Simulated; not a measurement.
The numbers below are computed, except where a source is named.
Problem. Neutral protactinium, 91 electrons, occupied as [Rn] 5f1.5 6d0.5 7s1 7p2 (fractional occupations, a model configuration). Code: a radial shooting solver on a logarithmic mesh with Libxc functionals. Model: scalar-relativistic Kohn-Sham, LDA (Slater exchange, Perdew-Wang correlation), spin-polarised, spherical densities, point nucleus; open shells are filled with parallel spins first (spin-orbit coupling, left out, can overturn this in heavy ions). Some entries of the table are withheld. Estimate them.

| orbital | occ. | eigenvalue (eV) | <1/r> (bohr^-1) |
|---|---|---|---|
| 1s up | 1 | -112975.9 | 120.6 |
| 1s down | 1 | -112975.9 | 120.6 |
| 2s up | 1 | -21040.86 | 28.39 |
| 2s down | 1 | -21040.84 | 28.39 |
| 2p up | 3 | -17542.29 | 23.81 |
| 2p down | 3 | -17542.27 | 23.81 |
| 3s up | 1 | -5295.777 | 10.47 |
| 3s down | 1 | -5295.645 | 10.47 |
| 3p up | 3 | -4322.475 | 9.177 |
| 3p down | 3 | -4322.339 | 9.178 |
| 3d up | 5 | -3465.248 | 8.528 |
| 3d down | 5 | -3465.135 | 8.529 |
| 4s up | 1 | -1342.646 | 4.564 |
| 4s down | 1 | -1342.534 | 4.564 |
| 4p up | 3 | -1024.672 | 4.021 |
| 4p down | 3 | -1024.566 | 4.021 |
| 4d up | 5 | -700.5505 | 3.632 |
| 4d down | 5 | -700.4346 | 3.632 |
| 4f up | 7 | -354.9908 | 3.287 |
| 4f down | 7 | -354.8368 | 3.287 |
| 5s up | 1 | -300.6634 | 2.050 |
| 5s down | 1 | -300.1792 | 2.052 |
| 5p up | 3 | -202.8196 | 1.768 |
| 5p down | 3 | -202.1986 | 1.770 |
| 5d up | 5 | -99.0561 | 1.459 |
| 5d down | 5 | -98.2662 | 1.462 |
| 6s up | 1 | -51.2326 | 0.8808 |
| 6s down | 1 | -50.2096 | 0.8806 |
| 6p up | 3 | -27.3424 | 0.7064 |
| 6p down | 3 | -26.3204 | 0.7076 |
| 5f up | 1.5 | -7.7331 | 0.8908 |
| 7s up | 1 | -6.8621 | 0.3345 |
| 5f down | 0 | -6.7105 | 0.8959 |
| 6d up | 0.5 | -5.8476 | (1) |
| 7s down | 0 | -5.3355 | 0.3334 |
| 6d down | 0 | -4.5555 | (2) |
| 7p up | 2 | -2.8972 | (3) |
| 7p down | 0 | -1.6264 | (4) |

Solution. 
(1) 6d up <1/r> (bohr^-1): 0.4414
(2) 6d down <1/r> (bohr^-1): 0.4492
(3) 7p up <1/r> (bohr^-1): 0.2439
(4) 7p down <1/r> (bohr^-1): 0.2205

Run time: the calculation behind this needed 0.38 s on one thread (processor not recorded).
